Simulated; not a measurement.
An elementary step

Start structure (C₂H₈Ge, singlet), relaxed at PBE0-D4/def2-TZVP:

```xyz
11
angstrom
Ge -1.1986 1.0059 0.9969
C 0.6245 0.6364 0.2479
C 0.7897 -0.3782 -0.8707
H -1.4513 -1.0871 0.8585
H -1.9904 0.6333 -0.3388
H -1.4805 -0.9185 1.6164
H 0.9222 1.6371 -0.1026
H 1.2962 0.4212 1.0852
H 0.5534 -1.3899 -0.5279
H 0.1208 -0.1579 -1.7059
H 1.8138 -0.4023 -1.2588
```

The step: C₂H₆Ge ([CH3][CH2][GeH]) + H₂ → C₂H₆ (CC) + GeH₂; bonds formed: Ge1–H6, C2–H4; bonds broken: Ge1–C2, H4–H6. Computed with an electronic-structure code (basis: def2-TZVPP and def2-QZVPP); correlated methods freeze the cores. Filled d shells of the heavier atoms are correlated. The def2 sets are not built for correlating such inner shells, so the correlated values are less sure here. Extrapolation: Hartree–Fock as exp(−7.88 √X), correlation as X^−2.97. Energies below are by CCSD(T) at an estimated basis limit (MP2 extrapolated from triple and quadruple zeta, plus CCSD(T) − MP2 in triple zeta).

Task: What are the electronic barrier and the energy of the step, from the start structure to the end structure? (An estimate is asked for; the value comes from the calculation.)

Result: By the calculation: Barrier 0.829 eV; step energy -0.377 eV (downhill); reverse barrier, their difference, 1.206 eV. Barrier and step energy count from the start structure, the reverse barrier from the end structure.

The saddle point: One imaginary mode of 1259i cm⁻¹.
```json
{"pair": "Ge1–H6", "start (Å)": "2.04", "saddle (Å)": "1.73", "end (Å)": "1.60"}
{"pair": "C2–H4", "start (Å)": "2.77", "saddle (Å)": "1.52", "end (Å)": "1.11"}
{"pair": "Ge1–C2", "start (Å)": "2.01", "saddle (Å)": "2.24", "end (Å)": "2.83"}
{"pair": "H4–H6", "start (Å)": "0.78", "saddle (Å)": "1.04", "end (Å)": "2.18"}
```

Zero-point energy (harmonic, PBE0-D4): ZPE is 2.329 eV at the start and 2.326 eV at the saddle, so the barrier goes from 0.829 to 0.826 eV.

No T1 diagnostic of these runs exceeds 0.012.

Labels in which every atom is bracketed show which atoms are joined, not bond orders.

For scale, one of the runs: CCSD(T)/def2-TZVPP, 222 basis functions (an equivalent command: `dft run in.yaml --threads 4`). The run took 91 s on 4 CPU threads (shared host), with 3.5 GiB of host memory at its peak.
